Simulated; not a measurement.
Molecular dynamics of LiH₁₂ClO₆

Input file:

```yaml
crystal:
  lattice:
    - [5.863589, 0.0, 0.0]
    - [0.0, 5.863589, 0.0]
    - [0.0, 0.0, 5.863589]
  atoms:
    - { symbol: O, position: [0.42392415, 0.40058957, 0.87528464] }
    - { symbol: H, position: [0.38268056, 0.53357193, 0.78163759] }
    - { symbol: H, position: [0.58025031, 0.35817265, 0.82934949] }
    - { symbol: O, position: [0.25157797, 0.81093088, 0.65400681] }
    - { symbol: H, position: [0.30951429, 0.91081778, 0.77596493] }
    - { symbol: H, position: [0.33901564, 0.85954628, 0.51585192] }
    - { symbol: O, position: [0.62677348, 0.48215105, 0.38355916] }
    - { symbol: H, position: [0.594224, 0.6373095, 0.32688828] }
    - { symbol: H, position: [0.78567113, 0.4599994, 0.33405704] }
    - { symbol: O, position: [0.85650565, 0.25667384, 0.82875009] }
    - { symbol: H, position: [0.89215815, 0.22107172, 0.66622221] }
    - { symbol: H, position: [0.85716618, 0.10705107, 0.90414566] }
    - { symbol: O, position: [0.06930269, 0.51464898, 0.16787159] }
    - { symbol: H, position: [0.13151926, 0.66385115, 0.12693481] }
    - { symbol: H, position: [0.00711702, 0.44868462, 0.02548537] }
    - { symbol: O, position: [0.94464921, 0.07659741, 0.4116053] }
    - { symbol: H, position: [0.80111067, 0.01065965, 0.35541635] }
    - { symbol: H, position: [1.02727888, -0.04629622, 0.49160353] }
    - { symbol: Li, position: [0.37483467, 0.34096716, 0.19221646] }
    - { symbol: Cl, position: [0.47196498, 0.93880688, 0.17093108] }
basis:
  ecutwfc: 420.0
kpoints:
  mp_grid: { grid: [1, 1, 1] }
hamiltonian:
  xc: pbe
scf:
  occupations: { method: fermi_dirac, width: 0.05 }
  lower_state_search: "off"
md:
  timestep: 0.5
  n_steps: 300
  ensemble: nvt_langevin
  temperature: 500.0
  initial_velocities: maxwell_boltzmann
  seed: 514689
  friction: 0.02
  masses: [{ species: H, mass: 2.014 }]
```

Launched with:

```bash
$ dft run input.yaml --threads 1 --pin off --max-ram 3072MiB --backend cpu --events-out ev --progress --plain --runs-dir out
```

It starts from a partly relaxed structure (largest force component 0.46 eV/Å).

Output, in part (step lines):

```
md step     0: t =     0.00 fs  T =   475.0 K  F+E_penalty+E_count = -4885.53640902 eV  E_kin = 1.227970 eV  (8 SCF iters)
md step     1: t =     0.50 fs  T =   450.9 K  F+E_penalty+E_count = -4885.52537265 eV  E_kin = 1.165573 eV  (7 SCF iters)
md step     2: t =     1.00 fs  T =   431.3 K  F+E_penalty+E_count = -4885.49188771 eV  E_kin = 1.114873 eV  (7 SCF iters)
md step     3: t =     1.50 fs  T =   426.6 K  F+E_penalty+E_count = -4885.44226183 eV  E_kin = 1.102901 eV  (7 SCF iters)
md step     4: t =     2.00 fs  T =   393.7 K  F+E_penalty+E_count = -4885.38265727 eV  E_kin = 1.017700 eV  (7 SCF iters)
md step     5: t =     2.50 fs  T =   360.6 K  F+E_penalty+E_count = -4885.32042301 eV  E_kin = 0.932097 eV  (5 SCF iters)
md step     6: t =     3.00 fs  T =   331.7 K  F+E_penalty+E_count = -4885.26803429 eV  E_kin = 0.857430 eV  (6 SCF iters)
md step     7: t =     3.50 fs  T =   290.3 K  F+E_penalty+E_count = -4885.23157849 eV  E_kin = 0.750579 eV  (5 SCF iters)
[... lines left out ...]
md step   299: t =   149.50 fs  T =   382.5 K  F+E_penalty+E_count = -4884.13938921 eV  E_kin = 0.988938 eV  (6 SCF iters)
md step   300: t =   150.00 fs  T =   404.1 K  F+E_penalty+E_count = -4884.14698333 eV  E_kin = 1.044590 eV  (7 SCF iters)
```

The steps, from the saved trajectory:

```json
{"time (fs)": "0.0", "T (K)": "475", "potential energy less start (eV)": "0.000"}
{"time (fs)": "5.0", "T (K)": "262", "potential energy less start (eV)": "0.349"}
{"time (fs)": "10.0", "T (K)": "254", "potential energy less start (eV)": "0.352"}
{"time (fs)": "15.0", "T (K)": "288", "potential energy less start (eV)": "0.423"}
{"time (fs)": "20.0", "T (K)": "247", "potential energy less start (eV)": "0.663"}
{"time (fs)": "25.0", "T (K)": "239", "potential energy less start (eV)": "0.799"}
{"time (fs)": "30.0", "T (K)": "296", "potential energy less start (eV)": "0.916"}
{"time (fs)": "35.0", "T (K)": "348", "potential energy less start (eV)": "0.890"}
{"time (fs)": "40.0", "T (K)": "367", "potential energy less start (eV)": "0.946"}
{"time (fs)": "45.0", "T (K)": "381", "potential energy less start (eV)": "1.109"}
{"time (fs)": "50.0", "T (K)": "488", "potential energy less start (eV)": "0.947"}
{"time (fs)": "55.0", "T (K)": "539", "potential energy less start (eV)": "0.944"}
{"time (fs)": "60.0", "T (K)": "389", "potential energy less start (eV)": "1.172"}
{"time (fs)": "65.0", "T (K)": "475", "potential energy less start (eV)": "1.072"}
{"time (fs)": "70.0", "T (K)": "368", "potential energy less start (eV)": "1.323"}
{"time (fs)": "75.0", "T (K)": "454", "potential energy less start (eV)": "1.136"}
{"time (fs)": "80.0", "T (K)": "447", "potential energy less start (eV)": "1.015"}
{"time (fs)": "85.0", "T (K)": "440", "potential energy less start (eV)": "1.182"}
{"time (fs)": "90.0", "T (K)": "506", "potential energy less start (eV)": "0.965"}
{"time (fs)": "95.0", "T (K)": "472", "potential energy less start (eV)": "0.911"}
{"time (fs)": "100.0", "T (K)": "482", "potential energy less start (eV)": "0.915"}
{"time (fs)": "105.0", "T (K)": "542", "potential energy less start (eV)": "0.807"}
{"time (fs)": "110.0", "T (K)": "535", "potential energy less start (eV)": "0.993"}
{"time (fs)": "115.0", "T (K)": "461", "potential energy less start (eV)": "1.241"}
{"time (fs)": "120.0", "T (K)": "381", "potential energy less start (eV)": "1.388"}
{"time (fs)": "125.0", "T (K)": "364", "potential energy less start (eV)": "1.547"}
{"time (fs)": "130.0", "T (K)": "367", "potential energy less start (eV)": "1.644"}
{"time (fs)": "135.0", "T (K)": "290", "potential energy less start (eV)": "1.695"}
{"time (fs)": "140.0", "T (K)": "399", "potential energy less start (eV)": "1.547"}
{"time (fs)": "145.0", "T (K)": "369", "potential energy less start (eV)": "1.475"}
{"time (fs)": "150.0", "T (K)": "404", "potential energy less start (eV)": "1.389"}
```

The run went to its last step. The mean temperature of the second half is 14 % below the set value. A run of 0.15 ps of so small a system gives no equilibrium averages. Limits of this set-up: coarse k mesh.

Mean squared displacements from the first frame to the last, about the centre of mass: O 0.20 Å², H 0.19 Å², Li 0.02 Å², Cl 0.21 Å².

Last frame:

```xyz
20
Lattice="5.8636 0.0000 0.0000 0.0000 5.8636 0.0000 0.0000 0.0000 5.8636" Properties=species:S:1:pos:R:3
O 2.797 2.763 4.808
H 2.216 3.446 4.316
H 3.045 2.139 4.141
O 1.474 4.911 3.693
H 1.783 5.463 4.449
H 2.278 5.096 3.213
O 3.809 3.516 2.346
H 3.548 4.056 1.575
H 4.772 3.380 2.150
O 5.276 1.419 4.893
H 5.397 1.518 3.946
H 4.540 0.839 5.041
O 0.270 2.983 1.225
H 0.485 3.939 1.100
H -0.122 2.660 0.379
O 5.114 0.425 2.405
H 4.508 0.088 1.659
H 5.804 -0.247 2.530
Li 2.179 2.231 0.905
Cl 2.271 5.883 0.701
```

Time of the run: 3.6 min on 1 CPU thread of a shared host.
